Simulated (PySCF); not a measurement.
ZrCp2Cl2, C₁₀H₁₀Cl₂Zr (singlet state).
Cartesian coordinates in Å at the PBE0-D3(BJ)/def2-SVP level; atoms count from 1:
```
atom  x, y, z in Å
Zr1    0.6810   -0.0345   -0.0011
C2    -1.3368    0.2296    1.4704
C3    -0.4124    1.2163    1.8785
C4     0.7017    0.5562    2.4630
C5     0.4722   -0.8304    2.3965
C6    -0.7783   -1.0409    1.7587
H7    -2.3079    0.4124    1.0140
H8    -0.5303    2.2941    1.7714
H9     1.5947    1.0416    2.8518
H10    1.1573   -1.6087    2.7253
H11   -1.2381   -2.0081    1.5571
C12   -1.2051   -0.6098   -1.5344
C13   -0.0575   -1.1840   -2.1211
C14    0.8047   -0.1335   -2.5214
C15    0.1736    1.0927   -2.2101
C16   -1.0589    0.8059   -1.5832
H17   -2.0600   -1.1542   -1.1355
H18    0.1519   -2.2479   -2.2135
H19    1.7914   -0.2507   -2.9665
H20    0.5899    2.0838   -2.3780
H21   -1.7817    1.5412   -1.2319
Cl22   2.3128    1.7415   -0.0075
Cl23   2.1932   -1.9228   -0.0041
```

The calculation used PBE0-D3(BJ)/def2-SVP geometry optimisation, gas phase, def2 core potentials past Kr (PySCF).

Take the most abundant isotopes and a rigid rotor. The values belong to one conformer.

Question: Give the principal moments of inertia and the rotational constants in GHz.

Answer: Ia = 729.72, Ib = 887.47, Ic = 920.38 u·Å²; 505379 MHz·u·Å²/I gives 692.6, 569.5 and 549.1 MHz, that is A = 0.6926, B = 0.5695, C = 0.5491 GHz.

Question: Classify the top.

Answer: An asymmetric top: κ = (2 × 569.5 − 692.6 − 549.1)/(692.6 − 549.1) = -0.72.

Question: Is it planar, by Δ = Ic − Ia − Ib?

Answer: Not planar: Δ = Ic − Ia − Ib = -696.80 u·Å². For a rigid frame Δ = −2 Σ m c², so Σ m c² = 348.40 u·Å² lies off the ab plane: 26.53 from hydrogen and 321.88 from heavier atoms. The atom farthest from that plane is 2.22 Å away.

Question: Predict some low-J microwave lines.

Answer: The dipole components are |μa| = 0.04 D, |μb| = 4.55 D, |μc| = 0.22 D. The squared components, which scale the intensities, stand as 0.00 : 1.00 : 0.00 (a : b : c). Some lines, for components of 0.1 D or more:

```tsv
type	branch	J(Ka,Kc)	MHz	lower level (cm⁻¹)
b	Q	2(2,0) ← 2(1,1)	372	0.117
b	Q	3(2,2) ← 3(1,3)	462	0.226
b	Q	3(3,1) ← 3(2,2)	668	0.242
c	R	1(1,0) ← 0(0,0)	1262	0.000
b	R	2(1,2) ← 1(0,1)	2340	0.037
c	R	2(1,1) ← 1(0,1)	2401	0.037
b	R	2(2,1) ← 1(1,0)	2627	0.042
c	R	2(2,0) ← 1(1,0)	2629	0.042
b	R	3(1,2) ← 2(2,1)	3015	0.130
b	R	3(0,3) ← 2(1,2)	3242	0.115
b	R	3(1,3) ← 2(0,2)	3429	0.112
c	R	3(1,2) ← 2(0,2)	3551	0.112
b	R	3(2,2) ← 2(1,1)	3725	0.117
b	R	3(3,0) ← 2(2,1)	4024	0.130
```

Whether it is a minimum is left open (no frequencies). Zero-point vibration and centrifugal distortion are left out. Quadrupole hyperfine structure (35Cl) is left out.

Time and hardware: the PBE0-D3(BJ)/def2-SVP geometry optimisation behind this (23 atoms in its input) needed 15 min on one thread of Intel Xeon Platinum 8488C, with a peak memory of 1.8 GiB. The host was shared with other jobs.
